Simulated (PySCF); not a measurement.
# Substituent effects on chemical shifts

Parent skeleton `[CH3:1][N:2]1[CH2:3][SiH:4]([Cl:5])[CH2:6][SiH2:7]1`; one hydrogen on atom 7 is replaced by X. Hydrogens on one atom are averaged.

[PySCF 2.14.0 with density-fitted response routines: GIAO PBE0/pcSseg-1 shieldings; geometry: GFN2-xTB; one conformer; non-relativistic; one averaged value for each set of equivalent atoms; in vacuum]

Chemical shifts δ = σref − σ; ¹³C (σref 186.93) and ²⁹Si (σref 349.16) and ¹H (σref 31.72) against TMS; NH3 for ¹⁵N (σref 267.73); ³⁵Cl (σref 949.78) against HCl, all at this level.

Known members:
```json
{"X": "C2H5", "C1": "40.4", "N2": "31.9", "C3": "49.2", "Si4": "11.1", "Cl5": "-9.7", "C6": "-0.7", "Si7": "0.4", "H(C1)": "2.59", "H(C3)": "2.52"}
{"X": "NH2", "C1": "39.0", "N2": "46.7", "C3": "47.1", "Si4": "10.9", "Cl5": "-10.3", "C6": "1.1", "Si7": "-16.2", "H(C1)": "2.60", "H(C3)": "2.56"}
{"X": "CN", "C1": "39.9", "N2": "27.2", "C3": "46.8", "Si4": "16.0", "Cl5": "-7.8", "C6": "1.5", "Si7": "-33.1", "H(C1)": "2.81", "H(C3)": "2.58"}
{"X": "NHSiH3", "C1": "39.7", "N2": "37.5", "C3": "47.4", "Si4": "13.6", "Cl5": "-7.6", "C6": "3.6", "Si7": "-7.7", "H(C1)": "2.73", "H(C3)": "2.50"}
```

Four more derivatives gave (δ, ppm):
| compound | C1 | N2 | C3 | Si4 | Cl5 | C6 | Si7 | H(C1) | H(C3) |
| --- | --- | --- | --- | --- | --- | --- | --- | --- | --- |
| 1 | 40.4 | 32.2 | 48.6 | 11.6 | -7.8 | 2.5 | -9.0 | 2.56 | 2.53 |
| 2 | 40.0 | 31.1 | 48.4 | 15.4 | -8.7 | 1.8 | -3.3 | 2.62 | 2.52 |
| 3 | 40.5 | 36.0 | 49.2 | 10.7 | -5.6 | 1.6 | -9.4 | 2.98 | 2.57 |
| 4 | 40.4 | 31.2 | 48.0 | 16.2 | -4.9 | 2.2 | -31.3 | 2.74 | 2.56 |

Question: Their substituents are CH2CN, CH3, NHCH3, ethynyl. Which is which?

Answer: 1: X = NHCH3 (CN[Si@@H]1C[Si@@H](Cl)CN1C); 2: X = CH3 (CN1C[Si@@H](Cl)C[Si@H]1C); 3: X = CH2CN (CN1C[Si@@H](Cl)C[Si@@H]1CC#N); 4: X = ethynyl (C#C[Si@@H]1C[Si@H](Cl)CN1C).

Experimental scales use liquid or dissolved standards, which lie at an offset from isolated NH3 (liquid NH3: subtract about 20 ppm). Unscaled 15N shifts of sp2 nitrogen come out 20 to 40 ppm too high even then.

Run times: 8 timed runs behind this (PBE0/pcSseg-1 NMR shielding; inputs of 18 to 23 atoms) took 47 to 88 s of wall time each (median 69 s), on one thread of Arm Neoverse V1. The hosts were shared with other jobs, which can slow a run.
